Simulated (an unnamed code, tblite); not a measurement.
Species of one formula, C$_{6}$H$_{16}$N$_{6}$S$_{2}$Ti⁺ (doublet), each relaxed with r2SCAN-D4/def2-SVP in the unnamed code.

The xTB rows come from tblite. Correlated methods freeze 27 core orbitals; core or outer-core shells of Ti are correlated, in sets that lack core-valence functions. Single mean-field runs in def2-TZVP are fitted with def2-universal-jkfit.

Other spin states weren't relaxed.

A: trans-[Ti(NCS)2(en)2]+ (C6H16N6S2Ti⁺)

B: cis-[Ti(NCS)2(en)2]+ (C6H16N6S2Ti⁺)

Estimate their order by electronic energy at PBE-QIDH/def2-TZVP, counted from the lowest.

A (0.0) < B (12.9), in kcal/mol.

Do the other levels pick the same lowest one?

All that were run do. Energies above each level's lowest (kcal/mol):

```tsv
level	A	B
GFN1-xTB	0.0	5.4
GFN2-xTB	0.0	6.8
HF/STO-3G	0.0	17.7
HF/def2-SVP	0.0	15.5
PBE-D4/def2-SVP	0.0	9.0
PBE-D4/def2-TZVP	0.0	9.3
r2SCAN-D4/def2-TZVP	0.0	10.7
PBE0-D4/def2-SVP	0.0	11.7
PBE0-D4/def2-TZVP	0.0	11.8
PBE-QIDH/def2-TZVP	0.0	12.9
RPA@PBE/def2-SVP	0.0	12.9
MP2/def2-SVP	0.0	13.7
```
Point groups (tolerance 0.1 Å): A not assigned, B C2. A and B have the same bonds, so they are conformers or stereoisomers.
